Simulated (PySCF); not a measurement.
A homologous series of growing length: n-germane amino/cyano. Isolated molecules, 0 K electronic values unless said otherwise. One relaxed conformer stands for each flexible species; it need not be the lowest. Strings in code marks are SMILES.

These are TPSSh-D3(BJ)/def2-TZVP // PBE0-D3(BJ)/def2-SVP (PySCF) values and carry that method's errors. 

```
n                                     species  HOMO–LUMO gap (eV)
-  ------------------------------------------  ------------------
2                    `N#[C][GeH2][GeH2][NH2]`                6.08
3            `[GeH2]([GeH2][NH2])[GeH2][C]#N`                5.74
4        `N#[C][GeH2][GeH2][GeH2][GeH2][NH2]`                5.45
5  `N#[C][GeH2][GeH2][GeH2][GeH2][GeH2][NH2]`                5.25
```

Fit the HOMO–LUMO gap to a + b/n by least squares and give the limit of the infinite chain.

a = 4.76 eV and b = 2.71 eV, with a largest residual of 0.08 eV. The limit a is a rough one, since such series level off at large n.
